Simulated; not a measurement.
Species: No2+. Configuration: [Rn] 5f14. All-electron calculation, non-relativistic Kohn-Sham, r2SCAN, spin-polarised, spherical densities, point nucleus; meta-GGA in the generalised Kohn-Sham scheme; relativity is left out, which matters for an element this heavy. Program: a radial shooting solver on a logarithmic mesh with Libxc functionals.

Radial electron density D(r) = 4 pi r^2 rho(r):

r (bohr),D(r) (e/bohr)
0.0006608,3.685
0.0007631,4.814
0.0008884,6.359
0.001026,8.247
0.001194,10.80
0.001379,13.87
0.001606,17.95
0.001855,22.76
0.002142,28.63
0.002493,36.12
0.00288,44.54
0.003352,54.84
0.003872,65.85
0.004507,78.49
0.005205,90.97
0.00606,103.9
0.006998,115.1
0.008082,124.2
0.009409,130.6
0.01087,133.0
0.01265,132.0
0.01461,128.6
0.01701,125.1
0.01964,124.5
0.02287,129.8
0.02641,141.6
0.0305,158.7
0.03551,177.7
0.041,190.4
0.04774,193.0
0.05513,185.4
0.06418,173.5
0.07412,168.1
0.08629,174.4
0.09965,187.0
0.1151,192.9
0.134,181.0
0.1547,156.9
0.1801,136.9
0.208,136.6
0.2422,147.3
0.2797,145.7
0.3256,119.0
0.376,82.94
0.4343,57.98
0.5056,52.62
0.5839,56.81
0.6797,55.59
0.785,45.83
0.9139,32.71
1.055,23.04
1.229,16.68
1.419,12.63
1.639,9.116
1.908,5.737
2.203,3.182
2.565,1.417
2.962,0.5394
3.448,0.1537
3.983,0.03646
4.636,0.005935
5.354,0.0007735

D(r) has 5 maxima, at r = 0.0112, 0.0459, 0.113, 0.258, 0.622 bohr, and minima at 0.0187, 0.0741, 0.194, 0.490 bohr, inside which lie 1.90, 11.39, 31.40, 61.97 electrons.

The calculation behind this took 0.51 s of wall time on one thread (processor not recorded).
